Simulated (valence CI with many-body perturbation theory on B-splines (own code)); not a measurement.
Fm95+: input, log and results

Computed by valence CI with perturbative core correlation (CI+MBPT): three valence electrons over a frozen Dirac-Fock core [He], a basis of 6 s, 6 p, 5 d, 3 f, 1 g functions for each j, with the one-electron correlation potential Σ1 (screened to all orders), the two-electron term Σ2, the three-electron term Σ3, Breit, model QED; selected single and double excitations, second order for the rest, scaled by the run's own slope (own B-spline code, finite nucleus).

Command, and the settings that its task file holds:

```sh
python run_cv.py task.json out
```

```
atom Fm  Z=100  mass_number=257  rms_radius_fm=5.8852
core [He]
valence 2s2 2p1
avg = 0
basis = S
breit = 1
cap = 10000
capref = 1200
cscale = 1
de = 0.0
dress = 0
eps = 2e-08
extrap = 1
h = 0.27
hh = 1
l2 = 3
lcore = 6
maxit = 60
n2 = 3
natural = 1
nlev = 21
nno = [3, 3, 3, 2, 1]
nroot = 26
nsp = [3, 3, 2, 1, 0]
pt2 = 1
qed = 1
rpa = 1
s1 = 1
s2 = 1
s3 = 1
screen = 1
tol = 2e-05
whole = 1
```

It took 5.7 s on 1 thread of Arm Neoverse N1, with other jobs on the host.

Log. The first blocks belong to the next ion, which gives the ionisation energy. Fields: 2J, parity (1 odd), roots, reference size, generating configurations, candidates as configurations/state functions, variational space P, stored matrix elements, Davidson steps; e2 is the range of second-order energies in hartree. The first line gives the box (bohr), its intervals, the orbitals and the steps of their self-consistent field. Window is the range of levels sought, series limit the energy at which the first omitted orbital would enter, core excitation an estimate of the first excitation out of the core, left out the lowest levels not solved, and shifts from estimates the range by which levels moved from their first estimate, all in cm⁻¹.

```
rmax 0.6 intervals 51 orbitals 36 references ['2s2 2p'] scf 2 t 0.4
2J=0 par=0 roots 2 ref 15 generators 2 cand 92/92 P 107/107 nnz 0 it 0
   second order: generators 3 cand 0/0 e2 -0.00000 -0.00000
2J=0 par=1 roots 2 ref 11 generators 2 cand 73/73 P 84/84 nnz 0 it 0
   second order: generators 3 cand 0/0 e2 -0.00000 -0.00000
2J=2 par=1 roots 2 ref 28 generators 2 cand 188/188 P 215/215 nnz 0 it 0
2J=2 par=1 roots 2 ref 28 generators 2 cand 1/1 P 216/216 nnz 0 it 0
   second order: generators 2 cand 0/0 e2 -0.00000 -0.00000
reference levels 291, estimated 143, window 184816549 1/cm; series limit 270242254, core excitation 945061642
2J=1 par=1 roots 7 ref 32 generators 6 cand 105/136 P 1636/2406 nnz 0 it 4
2J=1 par=1 roots 7 ref 32 generators 7 cand 78/94 P 1651/2431 nnz 0 it 4
   second order: generators 11 cand 147/185 e2 -0.00000 -0.00000
2J=1 par=0 roots 8 ref 34 generators 7 cand 116/142 P 1669/2477 nnz 0 it 3
2J=1 par=0 roots 8 ref 34 generators 8 cand 95/108 P 1686/2502 nnz 7.9e+05 it 4
   second order: generators 11 cand 78/83 e2 -0.00000 -0.00000
2J=3 par=1 roots 6 ref 47 generators 7 cand 428/796 P 1488/2940 nnz 1.1e+06 it 4
2J=3 par=1 roots 6 ref 47 generators 8 cand 398/830 P 1518/3001 nnz 1.2e+06 it 3
   second order: generators 11 cand 500/1074 e2 -0.00000 -0.00000
2J=3 par=0 roots 5 ref 45 generators 6 cand 561/1108 P 1456/2925 nnz 1.1e+06 it 4
2J=3 par=0 roots 5 ref 45 generators 6 cand 379/728 P 1482/2968 nnz 1.2e+06 it 3
   second order: generators 8 cand 353/685 e2 -0.00000 -0.00000
2J=5 par=0 roots 3 ref 39 generators 4 cand 526/1292 P 1391/3029 nnz 1.3e+06 it 4
2J=5 par=0 roots 3 ref 39 generators 4 cand 331/802 P 1424/3105 nnz 1.3e+06 it 3
   second order: generators 6 cand 298/726 e2 -0.00000 -0.00000
2J=5 par=1 roots 2 ref 36 generators 3 cand 517/1257 P 1349/2975 nnz 1.3e+06 it 4
2J=5 par=1 roots 2 ref 36 generators 3 cand 341/818 P 1379/3049 nnz 1.3e+06 it 3
   second order: generators 4 cand 311/744 e2 -0.00000 -0.00000
left out: unestimated 288391711, estimated 199556889, shifts from estimates -0 to 4
operators 0.2
```

The Davidson iterations converged.

The last digits are not significant, and no measured levels were compared; by estimate large intervals hold to a few tenths of a per cent, small ones and those within an open d or f shell to about a per cent.

| Property | Result |
| --- | --- |
| Valence energy | -4393.324 hartree |
| Ionisation energy | 39101 eV (NIST: 39100 ± 400 eV (theoretical)) |
| Reference configurations for the orbitals | 2s2 2p |
| Radial orbitals | 36 |
| Box radius | 0.608 bohr |
| Largest variational space | 3105 |
| Lowest levels | (2s^2 2p1/2) J=1/2 0.00, (2s 2p1/2^2) J=1/2 34.61, (2s^2 2p3/2) J=3/2 456.64, (2s 2p1/2 2p3/2) J=3/2 [a] 480.91, (2s 2p1/2 2p3/2) J=5/2 483.95, (2s 2p1/2 2p3/2) J=3/2 [b] 492.92, (2s 2p1/2 2p3/2) J=1/2 493.11, (2p1/2^2 2p3/2) J=3/2 528.02, (2s 2p3/2^2) J=5/2 939.11, (2s 2p3/2^2) J=1/2 951.66, (2s 2p3/2^2) J=3/2 951.73, (2p1/2 2p3/2^2) J=3/2 978.62, (2p1/2 2p3/2^2) J=5/2 979.90, (2p1/2 2p3/2^2) J=1/2 986.94 Ry |

Levels are named by their leading jj configuration (3d3/2^4 stands for four electrons in 3d with j = 3/2), which in mixed levels can hold well under half, so a name can repeat and another be missing. Letters in brackets count levels of one name in rising energy.
